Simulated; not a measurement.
Values are calculated unless marked as measured or tabulated.
Species: Cd3+. Configuration: [Ar] 3d10 4s1 4p6 4d9 4f1 (not the ground configuration). Level of theory: Dirac Kohn-Sham, PBE, spin-unpolarised, spherical densities, point nucleus; open shells fill j = l - 1/2 first (a radial shooting solver on a logarithmic mesh with Libxc functionals).

Radial electron density D(r) = 4 pi r^2 rho(r):

| r (bohr) | D(r) (e/bohr) |
|---|---|
| 0.001896 | 4.116 |
| 0.002569 | 6.817 |
| 0.003454 | 10.90 |
| 0.004644 | 16.93 |
| 0.006244 | 25.28 |
| 0.008395 | 35.84 |
| 0.01138 | 47.73 |
| 0.0153 | 57.58 |
| 0.02057 | 62.18 |
| 0.02765 | 59.82 |
| 0.03717 | 54.45 |
| 0.05038 | 55.57 |
| 0.06774 | 67.55 |
| 0.09107 | 77.84 |
| 0.1224 | 69.90 |
| 0.1659 | 54.34 |
| 0.2231 | 57.33 |
| 0.2999 | 62.21 |
| 0.4033 | 41.51 |
| 0.5422 | 19.71 |
| 0.7348 | 18.75 |
| 0.9879 | 17.99 |
| 1.328 | 9.534 |
| 1.786 | 2.948 |
| 2.401 | 0.6900 |
| 3.254 | 0.2986 |
| 4.375 | 0.2018 |
| 5.882 | 0.07408 |
| 7.908 | 0.01019 |
| 10.63 | 0.0003498 |

D(r) has 4 maxima, at r = 0.0214, 0.0940, 0.279, 0.842 bohr, and minima at 0.0423, 0.183, 0.626 bohr, inside which lie 2.03, 11.17, 29.07 electrons.

The calculation behind this took 0.19 s (wall time) on one thread (processor not recorded).
